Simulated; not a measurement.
The numbers below are computed, except where a source is named.
Species: Po III. Configuration: [Hg] 6p1 6d1 (not the ground configuration).

Code: a radial shooting solver on a logarithmic mesh with Libxc functionals. Model: Dirac Kohn-Sham, LDA (Slater exchange, Perdew-Wang correlation), spin-unpolarised, spherical densities, finite nucleus; open shells fill j = l - 1/2 first; Fermi nuclear charge, rms radius 5.5628 fm.

Energy parts (hartree):
| part | energy |
|---|---|
| total | -22227.2532 |
| kinetic | 26073.3419 |
| electron-nucleus | -56368.1139 |
| Hartree | 8461.9684 |
| exchange-correlation | -394.4496 |

Orbitals (lengths in bohr, moments of r in powers of bohr; r(90%) holds 90 % of the orbital's charge):
| orbital | occ. | eigenvalue (hartree) | r(90%) |
|---|---|---|---|
| 1s1/2 | 2 | -3417.116 | 0.0286 |
| 2s1/2 | 2 | -616.9078 | 0.102 |
| 2p1/2 | 2 | -593.5231 | 0.0887 |
| 2p3/2 | 4 | -503.3572 | 0.101 |
| 3s1/2 | 2 | -150.2757 | 0.248 |
| 3p1/2 | 2 | -139.5930 | 0.240 |
| 3p3/2 | 4 | -119.3400 | 0.263 |
| 3d3/2 | 4 | -101.7011 | 0.237 |
| 3d5/2 | 6 | -97.42005 | 0.243 |
| 4s1/2 | 2 | -35.50429 | 0.531 |
| 4p1/2 | 2 | -30.82469 | 0.538 |
| 4p3/2 | 4 | -25.79045 | 0.587 |
| 4d3/2 | 4 | -18.14325 | 0.607 |
| 4d5/2 | 6 | -17.20352 | 0.623 |
| 4f5/2 | 6 | -7.24574 | 0.673 |
| 5s1/2 | 2 | -7.06550 | 1.15 |
| 4f7/2 | 8 | -7.02585 | 0.682 |
| 5p1/2 | 2 | -5.40892 | 1.23 |
| 5p3/2 | 4 | -4.40137 | 1.36 |
| 5d3/2 | 4 | -2.05824 | 1.71 |
| 5d5/2 | 6 | -1.92950 | 1.77 |
| 6s1/2 | 2 | -1.33008 | 2.80 |
| 6p1/2 | 1 | -0.94132 | 3.28 |
| 6p3/2 | 0 | -0.81518 | 3.63 |
| 6d3/2 | 1 | -0.40244 | 5.44 |
| 6d5/2 | 0 | -0.39236 | 5.57 |

The highest occupied level is 6d3/2 at -10.951 eV. The configuration is held as typed, so some empty levels lie below it. The electron density at the nucleus is 3.203e+06 e/bohr^3. The density falls to 0.001 e/bohr^3 at r = 4.46 bohr.

Timing: the calculation behind this needed 0.18 s on one thread (processor not recorded).
